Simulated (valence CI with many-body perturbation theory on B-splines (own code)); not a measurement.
## Which ion has this spectrum?

A relativistic CI+MBPT calculation for an atom or ion with 8 electrons gives these levels (eV):

```csv
J,Parity,E,g
2,even,0,1.28
0,even,84,
1,even,3738,1.45
2,even,3756,1.10
2,odd,4309,1.44
1,odd,4424,1.13
0,even,7542,
0,odd,8068,
1,odd,8111,1.24
0,even,8782,
2,odd,13019,1.46
1,odd,13031,1.11
1,even,13192,1.44
2,even,13193,1.12
```

The energies are calculated, and their last digits are not significant.

Which is it?
A. U84+
B. Ac81+
C. Pa83+
D. Ra80+

C. Pa83+, ground level (2s^2 2p1/2^2 2p3/2^2) J=2.

The run behind this took 7.2 min of wall time on one thread of Intel Xeon at 2.3 GHz. The host was shared with other jobs, which can slow a run.
